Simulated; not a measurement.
All-electron atom: the einsteinium ion Es78+ in [Ar] 3d2 7p1 (not the ground configuration).

Calculated with a radial shooting solver on a logarithmic mesh with Libxc functionals: scalar-relativistic Kohn-Sham, PBE, spin-polarised, spherical densities, finite nucleus; open shells are filled with parallel spins first (spin-orbit coupling, left out, can overturn this in heavy ions); Fermi nuclear charge, rms radius 5.85 fm (estimated from 0.836 A^(1/3) + 0.57 fm).

Energy parts (hartree):
part                       energy
total                 -26174.2731
kinetic                33222.6333
electron-nucleus      -61627.8483
Hartree                 2511.9359
exchange-correlation    -280.9940

Orbitals (lengths in bohr, moments of r in powers of bohr):
| orbital | occ. | eigenvalue (hartree) | <r^4> |
|---|---|---|---|
| 1s up | 1 | -5360.665 | 1.311e-07 |
| 1s down | 1 | -5360.646 | 1.311e-07 |
| 2s up | 1 | -1230.152 | 0.00001677 |
| 2s down | 1 | -1229.617 | 0.00001675 |
| 2p up | 3 | -1041.446 | 0.00001632 |
| 2p down | 3 | -1040.965 | 0.00001629 |
| 3s up | 1 | -474.8306 | 0.0004948 |
| 3s down | 1 | -474.0910 | 0.0004960 |
| 3p up | 3 | -421.4068 | 0.0005847 |
| 3p down | 3 | -420.6999 | 0.0005864 |
| 3d up | 2 | -386.5105 | 0.0004111 |
| 3d down | 0 | -385.6188 | 0.0004130 |
| 7p up | 1 | -68.89481 | 0.8257 |

The highest occupied level is 7p up at -1874.7 eV. The configuration is held as typed, so some empty levels lie below it. The density falls to 0.001 e/bohr^3 at r = 1.49 bohr. Spin moment in Bohr magnetons: 3. Summed over all electrons, <r^2> = 1.006 bohr^2, which gives a Langevin (diamagnetic) susceptibility term of -0.797 x 10^-6 cm^3/mol. The electron density at the nucleus is 1.248e+07 e/bohr^3 (large components only). The spin density at the nucleus is -264.4 e/bohr^3 (1s -52.7, 2s -734.6, 3s 522.9).

Cost: the calculation behind this needed 0.15 s of wall time on one thread (processor not recorded).
